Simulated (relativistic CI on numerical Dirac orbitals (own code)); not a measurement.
Ds⁶⁸⁺: q coefficients and field-shift factors

Method of calculation: Dirac-Coulomb-Breit CI, separate exchange-only KLI orbitals for each configuration, derivatives by finite differences, unscaled Slater integrals, QED left out (own radial code, finite nucleus).

Configurations in the expansion (outside the closed core [Ar] 3d10): 4s²4p⁶4d⁶, 4s²4p⁶4d⁵4f, 4s²4p⁴4d⁸, 4s4p⁶4d⁷, 4p⁶4d⁸, 4s²4p⁶4d⁵5s, 4s²4p⁶4d⁴5s², 4s4p⁶4d⁶5s. Levels of other configurations are missing.

With x = (α/α₀)² − 1 an excitation energy changes as ω = ω₀ + qx; K = 2q/ω₀ is the relative enhancement. Terms are leading LS components, so labels can repeat. The field-shift factor is F = δν/δ⟨r²⟩ for the transition from the lowest level.

Lowest level 4s²4p⁶4d⁶ ³F4.

| Level | ω₀ (cm⁻¹) | q (cm⁻¹) | F (GHz/fm²) |
| --- | --- | --- | --- |
| 4s²4p⁶4d⁶ ³P2 | 43507 | 6026 | -5.99 |
| 4s²4p⁶4d⁶ ³P0 | 155980 | 17570 | 7.98 |
| 4s²4p⁶4d⁶ ⁵D3 | 1099848 | 1.203e+06 | 294 |
| 4s²4p⁶4d⁶ ⁵D4 | 1102785 | 1.196e+06 | 297 |
| 4s²4p⁶4d⁶ ⁵D1 | 1125949 | 1.205e+06 | 295 |
| 4s²4p⁶4d⁶ ³G5 | 1152047 | 1.192e+06 | 299 |
| 4s²4p⁶4d⁶ ³H6 | 1155658 | 1.188e+06 | 302 |
| 4s²4p⁶4d⁶ ³F2 | 1187632 | 1.201e+06 | 289 |
| 4s²4p⁶4d⁶ ³D3 | 1199342 | 1.199e+06 | 297 |
| 4s²4p⁶4d⁶ ³P0 | 1241789 | 1.2e+06 | 297 |
| 4s²4p⁶4d⁶ ³P1 | 1278707 | 1.209e+06 | 299 |
| 4s²4p⁶4d⁶ ¹G4 | 1281652 | 1.202e+06 | 304 |
| 4s²4p⁶4d⁶ ³F3 | 1286707 | 1.201e+06 | 301 |

At this charge energies of transitions that change n are usually good to better than 1 %, and those within a shell (Δn = 0) to a few per cent.

**Question.** Which transition from the lowest level has the largest |K|?

**Answer.** 4s²4p⁶4d⁶ ⁵D3 at 1099848 cm⁻¹, K = 2.19.
